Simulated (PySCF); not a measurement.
C2H5BO2 (SMILES BOC(C)=O), singlet, geometry from GFN2-xTB.

PySCF was given this input:
```python
from pyscf import gto, scf, solvent

mol = gto.M(
    atom='''
B    -1.414586    1.312637    0.504331
H    -1.023455    1.561539    1.583354
H    -2.382834    1.783294    0.047179
O    -0.796595    0.413301   -0.277546
C     0.400719   -0.181197   -0.035558
C     0.450660   -1.569369   -0.608981
O     1.298597    0.374870    0.524628
H     1.417337   -2.020226   -0.406835
H     0.280671   -1.517894   -1.682365
H    -0.343070   -2.171879   -0.172405
''',
    basis='6-31g',
    charge=0,
    spin=0,
    verbose=4,
)

mf = scf.RHF(mol)
mf = mf.ddCOSMO()
mf.with_solvent.eps = 32.613
mf.kernel()
```

**Question.** What does this run give for the dipole moment, number of basis functions, HOMO-LUMO gap, total energy, nuclear repulsion energy, Mulliken (on the basis functions themselves) charges in atom order?

**Answer.** 
```
Quantity                                                                                                                                                    Result
------------------------------------------------------------------  ----------------------------------------------------------------------------------------------
dipole moment                                                                                                                                               3.00 D
number of basis functions                                                                                                                                       55
HOMO-LUMO gap                                                                                                                                             15.58 eV
total energy                                                                                                                                          -252.9867 Eh
nuclear repulsion energy                                                                                                                               163.6476 Eh
Mulliken (on the basis functions themselves) charges in atom order  B1 0.58, H2 -0.08, H3 -0.09, O4 -0.74, C5 0.76, C6 -0.51, O7 -0.56, H8 0.21, H9 0.22, H10 0.22
```
